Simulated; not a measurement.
Values are calculated unless marked as measured or tabulated.
All-electron atom: Md2+ in [Rn] 5f12 7p1 (not the ground configuration). Level of theory: scalar-relativistic Kohn-Sham, r2SCAN, spin-polarised, spherical densities, finite nucleus; open shells are filled with parallel spins first (spin-orbit coupling, left out, can overturn this in heavy ions); meta-GGA in the generalised Kohn-Sham scheme; Fermi nuclear charge, rms radius 5.89 fm (estimated from 0.836 A^(1/3) + 0.57 fm) (a radial shooting solver on a logarithmic mesh with Libxc functionals).

Unscreened Slater integrals over Kohn-Sham orbitals (cm^-1). They are taken over the spin-up orbitals. Empty in this configuration: 7s.

| integral | value |
|---|---|
| F0(7p,7p) | 49097 |
| F2(7p,7p) | 27726 |
| F0(7p,5f) | 62688 |
| F2(7p,5f) | 9881.1 |
| G2(7p,5f) | 2504.8 |
| G4(7p,5f) | 2238.9 |
| F0(7p,6p) | 60905 |
| F2(7p,6p) | 14815 |
| G0(7p,6p) | 2555.1 |
| G2(7p,6p) | 3542.3 |
| F0(7p,6s) | 62038 |
| G1(7p,6s) | 4643.7 |
| F0(7p,7s) | 54124 |
| G1(7p,7s) | 31098 |
| F0(5f,5f) | 194470 |
| F2(5f,5f) | 96465 |
| F4(5f,5f) | 63050 |
| F6(5f,5f) | 46333 |
| F0(5f,6p) | 148640 |
| F2(5f,6p) | 63630 |
| G2(5f,6p) | 39215 |
| G4(5f,6p) | 29289 |
| F0(5f,6s) | 173510 |
| G3(5f,6s) | 51925 |
| F0(5f,7s) | 79550 |
| G3(5f,7s) | 4155.6 |
| F0(6p,6p) | 129800 |
| F2(6p,6p) | 71050 |
| F0(6p,6s) | 142520 |
| G1(6p,6s) | 86940 |
| F0(6p,7s) | 76469 |
| G1(6p,7s) | 8030.1 |
| F0(6s,6s) | 162020 |
| F0(6s,7s) | 78381 |
| G0(6s,7s) | 3154.0 |
| F0(7s,7s) | 62781 |

Derived for the open shells (J is the average intra-shell exchange parameter used in DFT+U). 5f: F4/F2 = 0.654, F6/F2 = 0.480, J = (286 F2 + 195 F4 + 250 F6)/6435 = 7998 cm^-1. 7p: J = F2/5 = 5545 cm^-1.

The run behind this took 0.36 s on one thread (processor not recorded).
